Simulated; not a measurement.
An input meant for tris(4-fluorophenyl)sulfonium, `Fc1ccc([S+](c2ccc(F)cc2)c2ccc(F)cc2)cc1` (charge 1, singlet; atoms displaced at random, 0.08 Å in each coordinate).

```yaml
crystal:
  periodic: [false, false, false]
  atoms:
    - {symbol: F, position_ang: [-4.205373, -3.701363, -0.024742]}
    - {symbol: C, position_ang: [-3.302434, -2.746408, -0.360480]}
    - {symbol: C, position_ang: [-3.175411, -1.690207, 0.482914]}
    - {symbol: C, position_ang: [-2.019477, -0.781130, 0.162236]}
    - {symbol: C, position_ang: [-1.173719, -0.983010, -0.721186]}
    - {symbol: S, position_ang: [0.142165, 0.079261, -1.108690]}
    - {symbol: C, position_ang: [1.689242, -0.507318, -0.168952]}
    - {symbol: C, position_ang: [2.894083, -0.134760, -0.837189]}
    - {symbol: C, position_ang: [4.072908, -0.480340, 0.032471]}
    - {symbol: C, position_ang: [4.016091, -1.508740, 1.073064]}
    - {symbol: F, position_ang: [4.802082, -1.876323, 1.798208]}
    - {symbol: C, position_ang: [2.760989, -1.813604, 1.494309]}
    - {symbol: C, position_ang: [1.464064, -1.276791, 0.835456]}
    - {symbol: C, position_ang: [-0.293737, 1.763994, -0.462644]}
    - {symbol: C, position_ang: [0.293549, 2.099207, 0.910346]}
    - {symbol: C, position_ang: [-0.302088, 3.221587, 1.423439]}
    - {symbol: C, position_ang: [-0.902176, 4.240224, 0.508840]}
    - {symbol: F, position_ang: [-1.338701, 5.326112, 0.966227]}
    - {symbol: C, position_ang: [-1.462715, 3.783677, -0.929090]}
    - {symbol: C, position_ang: [-0.947429, 2.489579, -1.225438]}
    - {symbol: C, position_ang: [-1.140149, -2.033041, -1.515039]}
    - {symbol: C, position_ang: [-2.367715, -3.031069, -1.251476]}
    - {symbol: H, position_ang: [-3.902526, -1.486238, 1.327870]}
    - {symbol: H, position_ang: [-1.933817, 0.199857, 0.817640]}
    - {symbol: H, position_ang: [3.092272, 0.332324, -1.715245]}
    - {symbol: H, position_ang: [4.933593, -0.283500, -0.356267]}
    - {symbol: H, position_ang: [2.470649, -2.503830, 2.596157]}
    - {symbol: H, position_ang: [0.455845, -1.754683, 1.198904]}
    - {symbol: H, position_ang: [0.703141, 1.389731, 1.281035]}
    - {symbol: H, position_ang: [0.118735, 3.902782, 2.385846]}
    - {symbol: H, position_ang: [-1.996511, 4.461439, -1.528052]}
    - {symbol: H, position_ang: [-1.233111, 2.218031, -2.429974]}
    - {symbol: H, position_ang: [-0.534799, -2.445776, -2.313361]}
    - {symbol: H, position_ang: [-2.558654, -3.991615, -2.112433]}
basis:
  gaussian: {orbitals: "6-31G*"}
total_charge: 1
magnetization: {spin_polarized: true, initial_magnetization: 1}
hamiltonian: {xc: {name: SPW92}}
scf: {omitted_lower_state_checks: [starts]}
output: {forces: true}
```

```sh
$ dft run in.yaml --threads 8 --pin off --events-out ev --progress --plain --max-ram 19148MiB
```

It prints (some lines left out):

```
Error: a molecule whose nuclei and cores have a total charge of 163 cannot have a net charge of 1 together with 1 unpaired electrons
```

(1) What is wrong with this run?

## Answers

(1) The number of unpaired electrons doesn't fit the electron count. The input was rejected before any iteration.

Cost: the calculation behind this (34 atoms in its input) lasted 0.05 s of wall time on 8 threads of Arm Neoverse V1. The host was shared, and the program was a development build.
